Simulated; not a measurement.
The gradient vanishes at this geometry of H8NSi3 (charge +1), reached from a start meant as [H8NSi3]+ (point group C2v).

```xyz
12

Si    -0.2014     0.1180    -0.0076
N     -1.6394     0.9605    -0.0655
Si    -0.4411    -2.2486    -0.0271
Si     1.7426     1.4862     0.0795
H     -1.7053     1.9714    -0.0652
H     -2.5522     0.5229    -0.1053
H      0.2760    -2.6945    -1.2379
H     -1.8919    -2.5146    -0.0700
H      0.2064    -2.7084     1.2171
H      2.4219     1.1043     1.3331
H      1.2641     2.8819     0.0697
H      2.5203     1.1211    -1.1209
```
Charge +1, spin multiplicity 1.

Q: Minimum or saddle, according to B3LYP (VWN5)/def2-TZVP, restricted?

A: Minimum. Modes (cm⁻¹): 51, 65, 95, 141, 175, 306, 415, 427, 529, 530, 543, 587 (the lowest ones). Another start of this set ends 6.18 kcal/mol lower at this level (the intended structure, bonds 8 H–Si, 3 N–Si; C2v).
